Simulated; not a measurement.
System: Al$_{2}$H$_{6}$, charge 0, singlet. Al2H6 (SMILES [AlH3].[AlH3]).
B3LYP-D3(BJ)/def2-TZVP minimum from the program:
```
Al
H 1 1.5709
H 1 1.5709 2 127.86
H 1 1.7346 2 109.28 3 135.64
Al 4 1.7346 1 97.41 2 107.90
H 5 1.5709 4 109.28 1 107.90
H 5 1.5709 6 127.86 4 -135.64
H 5 1.7346 6 109.28 4 88.72
```
Charge 0, spin multiplicity 1.

Total energies in cc-pV(D+d)Z, 12 correlated electrons, 10 frozen orbitals. Open shells are spin-unrestricted; no spin-orbit coupling. Cores are frozen in correlated methods. No relativity.

```tsv
method	program	energy (Eh)	minus CCSDT(Q) (mEh)
HF	unnamed code	-487.31667	217.99
MP2	unnamed code	-487.48231	52.35
CCSD	unnamed code	-487.53022	4.44
CCSD(T)	unnamed code	-487.53365	1.01
CCSDT(Q)	unnamed code	-487.53466	0.00
```

Rough core times of the program's runs on a shared machine: CCSD(T) under 20 s, CCSDT(Q) 40 s.
